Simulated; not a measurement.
Values are calculated unless marked as measured or tabulated.
Species: Fl. Configuration: [Rn] 5f14 6d10 7s1 7p2 6f1 (a chosen configuration; the ground configuration is not known). Code: a radial shooting solver on a logarithmic mesh with Libxc functionals. Model: Dirac Kohn-Sham, revPBE, spin-unpolarised, spherical densities, point nucleus; open shells are shared between the two j in proportion to 2j + 1.

Unscreened Slater integrals over Kohn-Sham orbitals (hartree). Large and small components are both included. Empty in this configuration: 7d3/2.

integral,value
"F0(6f7/2,6f7/2)",0.053940
"F2(6f7/2,6f7/2)",0.031395
"F4(6f7/2,6f7/2)",0.021462
"F6(6f7/2,6f7/2)",0.016089
"F0(6f7/2,6f5/2)",0.053944
"F2(6f7/2,6f5/2)",0.031394
"F4(6f7/2,6f5/2)",0.021461
"G2(6f7/2,6f5/2)",0.031394
"G4(6f7/2,6f5/2)",0.021461
"G6(6f7/2,6f5/2)",0.016087
"F0(6f7/2,7p3/2)",0.066165
"F2(6f7/2,7p3/2)",0.0055111
"G2(6f7/2,7p3/2)",0.00085374
"G4(6f7/2,7p3/2)",0.00054630
"F0(6f7/2,7p1/2)",0.066223
"G4(6f7/2,7p1/2)",0.00020286
"F0(6f7/2,7d3/2)",0.064991
"F2(6f7/2,7d3/2)",0.017551
"G3(6f7/2,7d3/2)",0.0076419
"G5(6f7/2,7d3/2)",0.0052476
"F0(6f5/2,6f5/2)",0.053948
"F2(6f5/2,6f5/2)",0.031392
"F4(6f5/2,6f5/2)",0.021459
"F0(6f5/2,7p3/2)",0.066187
"F2(6f5/2,7p3/2)",0.0055219
"G2(6f5/2,7p3/2)",0.00086256
"G4(6f5/2,7p3/2)",0.00055179
"F0(6f5/2,7p1/2)",0.066246
"G2(6f5/2,7p1/2)",0.00032380
"F0(6f5/2,7d3/2)",0.065007
"F2(6f5/2,7d3/2)",0.017562
"G1(6f5/2,7d3/2)",0.013270
"G3(6f5/2,7d3/2)",0.0076523
"F0(7p3/2,7p3/2)",0.27001
"F2(7p3/2,7p3/2)",0.14666
"F0(7p3/2,7p1/2)",0.30319
"G2(7p3/2,7p1/2)",0.13480
"F0(7p3/2,7d3/2)",0.16623
"F2(7p3/2,7d3/2)",0.063609
"G1(7p3/2,7d3/2)",0.059334
"G3(7p3/2,7d3/2)",0.036594
"F0(7p1/2,7p1/2)",0.36046
"F0(7p1/2,7d3/2)",0.17150
"G1(7p1/2,7d3/2)",0.025070
"F0(7d3/2,7d3/2)",0.13191
"F2(7d3/2,7d3/2)",0.066738

Cost: the run behind this took 0.3 s of wall time on one thread (processor not recorded).
